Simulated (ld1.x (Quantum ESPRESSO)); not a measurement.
**Transferability test, TM potential for La**

```json
{
  "Element": "La (Z = 57)",
  "Generator": "ld1.x (Quantum ESPRESSO) 7.5",
  "Type": "norm-conserving Troullier–Martins (Kleinman–Bylander form)",
  "Functional": "LDA (PZ)",
  "Relativity": "fully relativistic",
  "Frozen core": "[Kr] 4d10 5s2",
  "Valence charge": "9",
  "Reference configuration": "4f0 5p6 5d2 6s1 6p0",
  "Partial waves": "6s (bound): rc 3.30 bohr; 5p (bound): rc 1.80 bohr; 4f (bound, empty): rc 1.15 bohr; 5d (bound): rc 4.05 bohr",
  "Local potential": "the d channel",
  "Core correction": "a·sin(br)/r model core, default radius (core density twice the valence density)"
}
```

Open shells are filled in proportion to 2j + 1 (rel_dist='average').

Energies are relative to the spin-unpolarised reference configuration 4f0 5p6 5d2 6s1 6p0; without spin polarisation the order of configurations can differ from experiment. Not all tests gave a result: 4 of 7 tests not solved or not reliable. Left out of the table: 4f0 5p6 5d0 6s2 6p0 (solver errors, printed error -403 eV); 4f1 5p6 5d1 6s0 6p0 (solver errors, printed error -521 meV); 4f1 5p6 5d0 6s1 6p0 (solver errors, printed error -492 meV); 4f0 5p5 5d1 6s2 6p0 (solver errors, printed error -479 eV). The d channel is local and has no spin–orbit splitting in the pseudo-atom.

```tsv
valence configuration	charge	ΔE all-electron (eV)	error AE − PS (meV)
4f0 5p6 5d1 6s2 6p0	0	-0.829	-9.4
4f0 5p6 5d1 6s1 6p0	+1	5.333	-5.6
4f0 5p6 5d1 6s0 6p0	+2	16.483	+4.1
```

Note: ghost state, extra bound levels that the all-electron valence spectrum of the same l lacks: s at -12.8 eV. A true bound ghost makes a file unfit for plane-wave use.

Timing: the calculation behind this took 3.3 s of wall time on one thread (processor not recorded).
